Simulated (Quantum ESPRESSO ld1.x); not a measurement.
Question: The aim is the polonium ion Po+ in [Hg] 6p3. This ld1.x (Quantum ESPRESSO 7.5) run was made with `OMP_NUM_THREADS=1 ld1.x < ld1.in > ld1.out`. Can the result be used? Name any fault.

```
 &input
    zed=84.0,
    iswitch=1,
    rel=1,
    dft='PW',
    config='[Hg] 6p3',
    relpert=.true.,
    prefix='ld1',
    max_out_wfc=37,
    file_charge='ld1.rho',
 /
```

Output (excerpt):

```
     Program LD1 v.7.5 starts

 %%%%%%%%%%%%%%%%%%%%%%%%%%%%%%%%%%%%%%%%%%%%%%%%%%%%%%%%%%%%%%%%%%%%%%%%%%%%%%
     Error in routine ld1_readin (1):
     perturbative SO-splitting for AE calculations with rel=0 only
 %%%%%%%%%%%%%%%%%%%%%%%%%%%%%%%%%%%%%%%%%%%%%%%%%%%%%%%%%%%%%%%%%%%%%%%%%%%%%%

     stopping ...
```

Answer: No (refused). The line at issue: relpert=.true.. The program stops in ld1_readin with "perturbative SO-splitting for AE calculations with rel=0 only": the perturbative correction needs rel = 0. The sound input gives -22180.704 hartree.
